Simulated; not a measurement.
La+, configuration [Xe] 5d2 (the NIST ground configuration).

Calculated with a radial shooting solver on a logarithmic mesh with Libxc functionals: scalar-relativistic Kohn-Sham, r2SCAN, spin-unpolarised, spherical densities, finite nucleus; meta-GGA in the generalised Kohn-Sham scheme; Fermi nuclear charge, rms radius 4.855 fm.

Energy parts (hartree):
| part | energy |
|---|---|
| total | -8493.7353 |
| kinetic | 8984.1450 |
| electron-nucleus | -20545.6844 |
| Hartree | 3271.4272 |
| exchange-correlation | -203.6232 |

Orbitals (lengths in bohr, moments of r in powers of bohr; r(max) is where P^2 peaks; r(90%) holds 90 % of the orbital's charge):
orbital  occ.  eigenvalue (hartree)  r(90%)   r(max)
1s          2             -1426.516  0.0452  0.01608
2s          2             -227.8961   0.166  0.09089
2p          6             -204.1509   0.153  0.07314
3s          2             -49.11672   0.418   0.2600
3p          6             -41.48965   0.424   0.2546
3d         10             -30.54232   0.406   0.2104
4s          2             -10.13365   0.939   0.6084
4p          6              -7.63872    1.01   0.6352
4d         10              -4.01642    1.15   0.6715
4f          0              -0.27532    2.11   0.7433
5s          2              -1.60560    2.26    1.415
5p          6              -0.98990    2.65    1.594
5d          2              -0.25396    4.53    2.208
6s          0              -0.25796    6.17    3.779

The highest occupied level is 5d at -6.911 eV. The configuration is held as typed, so some empty levels lie below it. The electron density at the nucleus is 3.646e+05 e/bohr^3 (large components only). The density falls to 0.001 e/bohr^3 at r = 4.41 bohr. For comparison, the ionisation energy in NIST's Atomic Spectra Database is 11.185 eV (measured). In exact Kohn-Sham theory the highest level is minus the ionisation energy, but local and semilocal functionals leave it too shallow, through self-interaction and a potential that decays too fast; potentials with the right tail come closer. Summed over all electrons, <r^2> = 60.49 bohr^2, which gives a Langevin (diamagnetic) susceptibility term of -47.9 x 10^-6 cm^3/mol.

Beside tabulated values, note that spin-unpolarised runs miss the spin-polarisation part of the exchange energy of open shells.

Time and hardware: the run behind this took 0.08 s of wall time on one thread (processor not recorded).
